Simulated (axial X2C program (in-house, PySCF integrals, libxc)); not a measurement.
# Spin–orbit effects along a row: molecules with Mg, PBE0

All values come from calculations with an in-house relativistic program for diatomic molecules, spin-free (one-electron X2C) or two-component (2c: spin–orbit coupling with atomic mean-field Coulomb and Gaunt terms, which also bring small scalar terms), in Dyall basis sets with cores contracted in-house; open shells are unrestricted.

Basis sets: At dyall-v3z, Ba dyall-cv3z, Bi dyall-cv3z, Cs dyall-cv3z, Mg dyall-cv3z, Mg dyall-v3z, Pb dyall-cv3z, Pt dyall-cv3z, Ta dyall-cv3z, W dyall-cv3z.

| molecule | spin-free state | Re (Å) | ωe (cm⁻¹) | De (eV) | 2c state | Re 2c (Å) | ωe 2c (cm⁻¹) | De 2c (eV) |
| --- | --- | --- | --- | --- | --- | --- | --- | --- |
| CsMg | M_S = 1/2, Λ = 0 | 4.307 | 62.3 | 0.14 | Ω = 1/2 | 4.306 | 62.3 | 0.14 |
| MgBa | M_S = 0, Λ = 0 | 4.227 | 69.3 | 0.16 | Ω = 0 | 4.226 | 69.4 | 0.16 |
| MgTa | M_S = 5/2, Λ = 2 | 2.786 | 217.0 | n/a | Ω = 1/2 | 2.784 | 217.4 | n/a |
| MgW | M_S = 3, Λ = 0 | 2.812 | 201.4 | n/a | Ω = 3 | 2.810 | 201.6 | n/a |
| MgPt | M_S = 0, Λ = 0 | 2.283 | 374.6 | 1.96 | Ω = 3 | 2.457 | 300.3 | 1.79 |
| MgPb | M_S = 1, Λ = 0 | 2.806 | 204.2 | 0.87 | Ω = 0 | 3.026 | 130.6 | 0.35 |
| MgBi | M_S = 3/2, Λ = 0 | 2.940 | 185.5 | 0.56 | Ω = 3/2 | 2.834 | 180.0 | 0.58 |
| MgAt | M_S = 1/2, Λ = 0 | 2.673 | 283.9 | 2.07 | Ω = 1/2 | 2.709 | 261.1 | 1.35 |

Each entry is the lowest single determinant of a limited PBE0 search at one distance. De goes to single-determinant-based atoms at the same level (for ions the charge split of lowest energy) and is withheld (n/a) where an atom does not fit its ground term or J level. Main or longest-lived isotopes. One determinant is a doubtful description, or other states lie close, for MgTa, MgW, MgPt, MgPb, MgBi; these need not be ground states, and all values refer to the states named. Some open-shell Ω = 0 determinants are out of reach, so the Ω given for MgW need not be the lowest component. With several unpaired electrons the Ω given is that of one determinant, not necessarily of the lowest component. The functionals have no current term, which raises determinants with orbital currents. The lowest determinant changes configuration between the Hamiltonians for MgPt, MgBi, so two states are compared there.

Time and hardware: 16 timed runs behind this (inputs of 2 atoms) took 3.9 to 22 s of wall time each (median 9.7 s), on one thread of various AMD EPYC, Arm Neoverse and Intel Xeon processors (where recorded). Some hosts were shared with other jobs.
